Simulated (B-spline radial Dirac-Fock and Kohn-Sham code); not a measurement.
# Auger decay of the N3 hole in Es⁵⁺

System: the Es⁵⁺ ion in the configuration [Rn] 5f8.

Input file task.json (cfg lists n, l and occupation; rrms is the nuclear radius in fm):

```json
{"items": [{
  "Z": 99,
  "q": 5,
  "cfg": [[1, 0, 2], [2, 0, 2], [2, 1, 6], [3, 0, 2], [3, 1, 6], [3, 2, 10], [4, 0, 2], [4, 1, 6], [4, 2, 10], [4, 3, 14], [5, 0, 2], [5, 1, 6], [5, 2, 10], [5, 3, 8], [6, 0, 2], [6, 1, 6]],
  "A": 252,
  "rrms": 5.8505,
  "do": ["binding", "quiet", "decay"],
  "holes": ["K", "L1", "L2", "L3", "M1", "M2", "M3", "M4", "M5", "N1", "N2", "N3", "N4", "N5", "N6", "N7"]
}]}
```

Run with: `python xray_run.py task.json out`

Model: independent-particle radiative and Coulomb Auger rates from relativistic LDA hole-state orbitals, with Dirac-Fock energies. Program: a radial finite-basis atomic code. Kinetic energies are configuration averages from the vacuum level; the two-hole energies are estimated from single-hole states.

```
transition  kinetic energy (eV)  width (meV)  share (%)
   N3-N4O4                59.79          211        2.7
   N3-N4O5                73.31          310        3.9
   N3-N5O4                122.3         1320       16.6
   N3-N5O5                136.9         1580       19.9
   N3-N5P1                221.5          267        3.4
   N3-N6O1                229.3          111        1.4
   N3-N7O1                246.2          263        3.3
   N3-N5P2                251.0          255        3.2
   N3-N5P3                270.2          234        3.0
   N3-N5O6                272.7          131        1.7
   N3-N5O7                275.0          165        2.1
   N3-N7O2                328.6          193        2.4
   N3-N6O3                403.9          550        6.9
   N3-N7O3                420.9          667        8.4
   N3-N7O5                559.4          114        1.4
   N3-O3O5                844.2          129        1.6
```

Coster-Kronig rates are the weakest part of this model and often come out 1.5 to 2.5 times too large. The listed channels hold 82 % of the non-radiative rate. Summed by principal shells, of 7.93 eV in all: NNO 75.5 %, NNP 14.6 %, NOO 7.7 %, NOP 1.4 %, NNN 0.8 %.

Values without a named source are computed, but for edge energies of neutral atoms, which are taken from tables.
